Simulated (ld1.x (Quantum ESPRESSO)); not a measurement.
# radon (Rn), TM: configuration errors across variants

| Quantity | Value |
| --- | --- |
| Element | radon |
| Generator | ld1.x (Quantum ESPRESSO) 7.5 |
| Type | norm-conserving Troullier–Martins (Kleinman–Bylander form) |
| Functional | PBE |
| Relativity | fully relativistic |
| Frozen core | [Xe] 4f14 |
| Valence charge | 18 |
| Reference configuration | 5d10 6s2 6p6 |
| Partial waves | 6p (bound): rc 1.70 bohr; 5d (bound): rc 1.20 bohr; 6s (bound): rc 1.75 bohr |
| Local potential | the s channel |
| Core correction | Bessel-smoothed model core inside 1.20 bohr |

Open shells are filled in proportion to 2j + 1 (rel_dist='average').

All-electron excitation energies from the reference (eV): (1) 5d10 6s2 6p4 32.658; (2) 5d10 6s2 6p3 62.663; (3) 5d10 6s2 6p2 102.590; (4) 5d10 6s2 6p5.5 4.974; (5) 5d10 6s1 6p6 26.546; (6) 5d9 6s2 6p6 52.918.

4 further variants failed, have other tests or another functional or relativity, and are left out.

A true bound ghost makes a file unfit for plane-wave use even where its test errors are small: the radial tests pick states by their node count and pass the ghost by.

The file “local potential the p channel” misses its own reference levels by 2.8 eV.

Errors AE − PS in meV (a dash: test not solved or not reliable):

```csv
change,(1),(2),(3),(4),(5),(6),bound ghosts
base,+17,+40,+67,+0.7,+8.9,-145,none
core correction none,+17,+42,+78,+0.7,+13,-97,none
local potential the p channel,+1062,+1777,+2623,+226,+25,-173,s
wave 6p (bound): rc 1.70 bohr becomes 6p (bound): rc 2.44 bohr,+13,+29,+43,+0.5,+8.4,-219,none
"all radii but the core radius scaled by about 1.41 (s 2.46, p 2.40, d 1.70 bohr)",+28,+71,+131,+1.2,-15,-105,none
wave 6s (bound): rc 1.75 bohr becomes 6s (bound): rc 2.16 bohr,+21,+53,+95,+1.0,+5.3,-92,none
```

Q: Give the same row for: wave 5d (bound): rc 1.20 bohr becomes 5d (bound): rc 1.42 bohr.

A: +17, +40, +67, +0.7, +8.9, -151; bound ghosts: none.

Time and hardware: 7 timed runs behind this took 1.8 to 1.9 s of wall time each (median 1.8 s), on one thread (processor not recorded).
